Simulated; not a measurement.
Molecular dynamics of CH4O2Si

Input file:

```yaml
crystal:
  periodic: [false, false, false]
  atoms:
    - { symbol: O, position_ang: [-1.343554, 1.168637, -0.141946] }
    - { symbol: Si, position_ang: [0.352371, 0.670791, 0.409857] }
    - { symbol: C, position_ang: [0.632366, -1.145673, 0.373867] }
    - { symbol: O, position_ang: [0.980136, -0.348192, -0.789122] }
    - { symbol: H, position_ang: [-1.516054, 1.0382, -1.091457] }
    - { symbol: H, position_ang: [-0.389227, 2.073125, 0.15642] }
    - { symbol: H, position_ang: [-0.20776, -1.838384, 0.211433] }
    - { symbol: H, position_ang: [1.491723, -1.618503, 0.870959] }
basis:
  gaussian: { orbitals: def2-SVP }
hamiltonian:
  xc: pbe0
  dispersion: d4
md:
  timestep: 0.5
  n_steps: 200
  ensemble: nve
  temperature: 100.0
  initial_velocities: maxwell_boltzmann
  seed: 3807
```

Command:

```bash
$ dft run input.yaml --threads 1 --pin off --max-ram 2048MiB --backend cpu --events-out ev --progress --plain --runs-dir out
```

It starts at the highest image of a converged band. Of that band: Neighbouring images differ by up to 1.3 eV, so the band resolves the path poorly. A vibrational analysis at the climbing image gives one clearly imaginary mode, 1493i cm⁻¹: a first-order saddle point.

Output, in part (step lines, the closing report, with atoms numbered from 0):

```
md step     0: t =     0.00 fs  T =   100.0 K  F+E_penalty+E_count = -13055.82624534 eV  E_kin = 0.077556 eV  conserved = -13055.74868934 eV  (26 SCF iters)
md step     1: t =     0.50 fs  T =    98.4 K  F+E_penalty+E_count = -13055.82500830 eV  E_kin = 0.076340 eV  conserved = -13055.74866878 eV  (28 SCF iters)
md step     2: t =     1.00 fs  T =    93.8 K  F+E_penalty+E_count = -13055.82132999 eV  E_kin = 0.072730 eV  conserved = -13055.74859951 eV  (28 SCF iters)
md step     3: t =     1.50 fs  T =    87.4 K  F+E_penalty+E_count = -13055.81630479 eV  E_kin = 0.067801 eV  conserved = -13055.74850381 eV  (25 SCF iters)
md step     4: t =     2.00 fs  T =    81.2 K  F+E_penalty+E_count = -13055.81142695 eV  E_kin = 0.063010 eV  conserved = -13055.74841704 eV  (25 SCF iters)
md step     5: t =     2.50 fs  T =    76.9 K  F+E_penalty+E_count = -13055.80804389 eV  E_kin = 0.059671 eV  conserved = -13055.74837270 eV  (25 SCF iters)
md step     6: t =     3.00 fs  T =    75.4 K  F+E_penalty+E_count = -13055.80684585 eV  E_kin = 0.058460 eV  conserved = -13055.74838540 eV  (24 SCF iters)
md step     7: t =     3.50 fs  T =    76.3 K  F+E_penalty+E_count = -13055.80764193 eV  E_kin = 0.059198 eV  conserved = -13055.74844350 eV  (25 SCF iters)
[... lines left out ...]
Total energy: -13056.41530996 eV, -479.8144126850 hartree
Atom 0 at    -2.393054     1.076280    -0.738962 Å, force     3.522398     0.169455    -1.483154 eV/Å
Atom 1 at     1.427893     0.485608     0.739721 Å, force    -0.509103    -0.895686     0.156279 eV/Å
Atom 2 at     0.130543    -0.912520     0.343904 Å, force     1.277043     1.159959     0.094733 eV/Å
Atom 3 at     0.735309    -0.060517    -0.682046 Å, force    -0.616635     0.034750    -0.296443 eV/Å
Atom 4 at    -1.538509     1.284715    -1.290875 Å, force    -2.600975     0.077262     1.002545 eV/Å
Atom 5 at    -1.931295     0.331848    -0.322005 Å, force    -0.912185    -0.204891     0.349407 eV/Å
Atom 6 at    -0.919607    -0.716532     0.534089 Å, force    -0.448148     0.105084     0.053250 eV/Å
Atom 7 at     0.324952    -1.964262     0.168803 Å, force     0.287606    -0.445932     0.123382 eV/Å
Dipole moment:     0.545446    -0.183789     0.274639 e Å
```

The steps, from the saved trajectory:

```json
{"time (fs)": "0.0", "T (K)": "100", "potential energy less start (eV)": "0.000", "conserved less start (meV/atom)": "0.00"}
{"time (fs)": "3.0", "T (K)": "75", "potential energy less start (eV)": "0.019", "conserved less start (meV/atom)": "0.04"}
{"time (fs)": "6.0", "T (K)": "83", "potential energy less start (eV)": "0.013", "conserved less start (meV/atom)": "0.03"}
{"time (fs)": "9.0", "T (K)": "195", "potential energy less start (eV)": "-0.073", "conserved less start (meV/atom)": "0.09"}
{"time (fs)": "12.0", "T (K)": "659", "potential energy less start (eV)": "-0.435", "conserved less start (meV/atom)": "-0.15"}
{"time (fs)": "15.0", "T (K)": "1012", "potential energy less start (eV)": "-0.708", "conserved less start (meV/atom)": "-0.14"}
{"time (fs)": "18.0", "T (K)": "936", "potential energy less start (eV)": "-0.648", "conserved less start (meV/atom)": "0.08"}
{"time (fs)": "21.0", "T (K)": "1317", "potential energy less start (eV)": "-0.946", "conserved less start (meV/atom)": "-0.31"}
{"time (fs)": "24.0", "T (K)": "1411", "potential energy less start (eV)": "-1.015", "conserved less start (meV/atom)": "0.16"}
{"time (fs)": "27.0", "T (K)": "1352", "potential energy less start (eV)": "-0.971", "conserved less start (meV/atom)": "0.05"}
{"time (fs)": "30.0", "T (K)": "1503", "potential energy less start (eV)": "-1.091", "conserved less start (meV/atom)": "-0.34"}
{"time (fs)": "33.0", "T (K)": "1525", "potential energy less start (eV)": "-1.106", "conserved less start (meV/atom)": "-0.12"}
{"time (fs)": "36.0", "T (K)": "1296", "potential energy less start (eV)": "-0.927", "conserved less start (meV/atom)": "0.07"}
{"time (fs)": "39.0", "T (K)": "1359", "potential energy less start (eV)": "-0.980", "conserved less start (meV/atom)": "-0.38"}
{"time (fs)": "42.0", "T (K)": "1366", "potential energy less start (eV)": "-0.983", "conserved less start (meV/atom)": "-0.11"}
{"time (fs)": "45.0", "T (K)": "1331", "potential energy less start (eV)": "-0.954", "conserved less start (meV/atom)": "0.07"}
{"time (fs)": "48.0", "T (K)": "1474", "potential energy less start (eV)": "-1.070", "conserved less start (meV/atom)": "-0.48"}
{"time (fs)": "51.0", "T (K)": "1388", "potential energy less start (eV)": "-1.001", "conserved less start (meV/atom)": "-0.27"}
{"time (fs)": "54.0", "T (K)": "1232", "potential energy less start (eV)": "-0.877", "conserved less start (meV/atom)": "0.05"}
{"time (fs)": "57.0", "T (K)": "1361", "potential energy less start (eV)": "-0.982", "conserved less start (meV/atom)": "-0.52"}
{"time (fs)": "60.0", "T (K)": "1211", "potential energy less start (eV)": "-0.864", "conserved less start (meV/atom)": "-0.21"}
{"time (fs)": "63.0", "T (K)": "1160", "potential energy less start (eV)": "-0.822", "conserved less start (meV/atom)": "0.06"}
{"time (fs)": "66.0", "T (K)": "1294", "potential energy less start (eV)": "-0.930", "conserved less start (meV/atom)": "-0.57"}
{"time (fs)": "69.0", "T (K)": "1145", "potential energy less start (eV)": "-0.813", "conserved less start (meV/atom)": "-0.39"}
{"time (fs)": "72.0", "T (K)": "995", "potential energy less start (eV)": "-0.694", "conserved less start (meV/atom)": "0.09"}
{"time (fs)": "75.0", "T (K)": "1227", "potential energy less start (eV)": "-0.878", "conserved less start (meV/atom)": "-0.46"}
{"time (fs)": "78.0", "T (K)": "1065", "potential energy less start (eV)": "-0.750", "conserved less start (meV/atom)": "-0.21"}
{"time (fs)": "81.0", "T (K)": "946", "potential energy less start (eV)": "-0.655", "conserved less start (meV/atom)": "0.08"}
{"time (fs)": "84.0", "T (K)": "1119", "potential energy less start (eV)": "-0.793", "conserved less start (meV/atom)": "-0.30"}
{"time (fs)": "87.0", "T (K)": "1049", "potential energy less start (eV)": "-0.738", "conserved less start (meV/atom)": "-0.24"}
{"time (fs)": "90.0", "T (K)": "824", "potential energy less start (eV)": "-0.561", "conserved less start (meV/atom)": "0.07"}
{"time (fs)": "93.0", "T (K)": "947", "potential energy less start (eV)": "-0.657", "conserved less start (meV/atom)": "-0.07"}
{"time (fs)": "96.0", "T (K)": "976", "potential energy less start (eV)": "-0.681", "conserved less start (meV/atom)": "-0.22"}
{"time (fs)": "99.0", "T (K)": "804", "potential energy less start (eV)": "-0.545", "conserved less start (meV/atom)": "0.04"}
```

All steps were run. The conserved energy stayed within 0.63 meV per atom of its start (net change -0.17 meV per atom), so the integration is sound. The system heated up, since it started high on the potential surface and ran downhill. A run of 0.1 ps of so small a system gives no equilibrium averages. The orbitals stay closed-shell, which can raise the energy where a bond breaks towards radicals; this wasn't checked here.

The step under study would form O1–H6 and break Si2–H6. These pairs go: O1–H6 1.35 → 0.97 Å, Si2–H6 1.61 → 3.53 Å. In the last frame they stand as after the step (other bonds may differ from the relaxed reactants and products). Also parted: O1–Si2 1.85 → 4.14 Å. It ends as CH2OSi + H2O. Pairs count as bonded within 1.25 times the sum of covalent radii (0.12 Å more for H–H).

Last frame:

```xyz
8
Properties=species:S:1:pos:R:3
O -2.393 1.076 -0.739
Si 1.428 0.486 0.740
C 0.131 -0.912 0.344
O 0.735 -0.060 -0.682
H -1.538 1.285 -1.291
H -1.931 0.332 -0.322
H -0.920 -0.717 0.534
H 0.325 -1.964 0.169
```

Time of the run: 5.7 min on 1 thread of Intel(R) Xeon(R) Platinum 8488C (Sapphire Rapids) (shared host), peak memory 0.25 GiB.
